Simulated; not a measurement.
```yaml
crystal:
  periodic: [true, true, true]
  atoms:
    - {symbol: Ag, position_ang: [0.627795, -0.247357, 1.302130]}
    - {symbol: C, position_ang: [0.396175, -1.437435, 2.923778]}
    - {symbol: O, position_ang: [0.253813, -2.108767, 3.819273]}
    - {symbol: S, position_ang: [0.966311, 1.145925, -0.504328]}
    - {symbol: C, position_ang: [-0.358921, 0.715334, -1.685073]}
    - {symbol: H, position_ang: [-1.360541, 0.897577, -1.270528]}
    - {symbol: H, position_ang: [-0.292906, -0.329212, -2.021055]}
    - {symbol: H, position_ang: [-0.231727, 1.363935, -2.564198]}
basis:
  gaussian: {orbitals: def2-SVPD}
hamiltonian: {xc: {name: B3LYP5}}
scf: {omitted_lower_state_checks: [starts]}
```

```sh
$ dft run in.yaml --threads 4 --pin off --events-out ev --progress --plain --max-ram 3916MiB
```

Output, abridged:

```
Error: YAML parse error: error: line 2 column 3: crystal: missing field `lattice` (a structure is typed as `lattice` and `atoms`, a molecule's as `atoms` in Å alone, or read from a run's directory, `checkpoint`)
 --> <input>:2:3
1 | crystal:
2 |   periodic: [true, true, true]
3 |   atoms:
4 |     - {symbol: Ag, position_ang: [0.627795, -0.247357, 1.302130]}
```

What is wrong with this run?

The species is marked periodic without a cell. The input was rejected before any iteration.

Cost: the calculation behind this (8 atoms in its input) lasted 0.05 s of wall time on 4 threads of Arm Neoverse V2. The host was shared, so the time is rough. The program was a development build.
